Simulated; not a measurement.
Neutral fluorine, 9 electrons, occupied as [He] 2s2 2p5 (the NIST ground configuration). Method: non-relativistic Kohn-Sham, PBE, spin-polarised, spherical densities, point nucleus; open shells are filled with parallel spins first; computed with a radial shooting solver on a logarithmic mesh with Libxc functionals.

Unscreened Slater integrals over Kohn-Sham orbitals (hartree). They are taken over the spin-up orbitals.

F0(2p,2p): 0.86238
F2(2p,2p): 0.37920
F0(2p,2s): 0.88396
G1(2p,2s): 0.53182
F0(2p,1s): 1.2674
G1(2p,1s): 0.13336
F0(2s,2s): 0.91239
F0(2s,1s): 1.3032
G0(2s,1s): 0.093896
F0(1s,1s): 5.3350

Derived for the open shells (J is the average intra-shell exchange parameter used in DFT+U). 2p: J = F2/5 = 0.07584 hartree.

Time and hardware: the run behind this needed 0.09 s (wall time) on one thread (processor not recorded).
